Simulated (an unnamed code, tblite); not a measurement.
Cost and result up the ladder for cis-WO2(fmdMe)2 (C6H14N4O2W) (27 atoms). Charge 0, multiplicity 1. Geometry: PBE-D4/def2-SVP.

```xyz
27

W    -0.8179   -1.1281   -0.3201
O    -0.4743   -2.7924    0.0319
O    -2.3488   -1.1024   -1.1369
N     1.4502   -0.4575   -0.0623
C     2.5221   -0.1568    0.8401
C     1.5046   -0.3044   -1.3572
N     0.3462   -0.6103   -1.9809
C     0.1344   -0.5370   -3.4070
H     2.2254    0.6463    1.5521
H     3.4424    0.1810    0.3104
H     2.7850   -1.0459    1.4533
H     2.3978    0.0554   -1.9221
H     0.1317   -1.5459   -3.8752
H     0.9295    0.0673   -3.8952
H    -0.8451   -0.0675   -3.6286
N    -1.1787   -0.5370    1.6553
C    -1.4064   -1.2142    2.9097
C    -1.1425    0.8041    1.4990
N    -0.9300    1.1749    0.2659
C    -0.7955    2.5350   -0.1650
H    -2.4368   -1.6283    2.9730
H    -1.2606   -0.5210    3.7665
H    -0.7019   -2.0623    3.0246
H    -1.2708    1.4992    2.3632
H     0.2153    2.7146   -0.5961
H    -0.9449    3.2617    0.6664
H    -1.5304    2.7716   -0.9648
```

The unnamed code on 2 threads of AMD EPYC 7R13 on a shared host and a share (18 GiB) of an NVIDIA H100 80GB HBM3; xTB runs through tblite. Times are rough, summed over both states, and most runs start from the orbitals of an earlier one. PBE0-D4/def2-TZVP serves as the yardstick here, not as an exact answer. The other state is a triplet.

In the def2 sets W takes a core potential; there is no spin–orbit coupling. The xTB rows come from tblite. Single mean-field runs in def2-TZVP are fitted with def2-universal-jkfit.

xTB has no spin-polarisation term.

```tsv
level	functions	wall time	vertical triplet (eV)	difference from PBE0-D4/def2-TZVP (eV)
GFN2-xTB	71	–	3.36	-0.01
GFN1-xTB	85	–	3.38	0.02
PBE-D4/def2-TZVP	496	24 s	3.10	-0.27
PBE0-D4/def2-TZVP (with forces)	496	24 s	3.37	0.00
r2SCAN-D4/def2-TZVP	496	25 s	3.19	-0.18
```
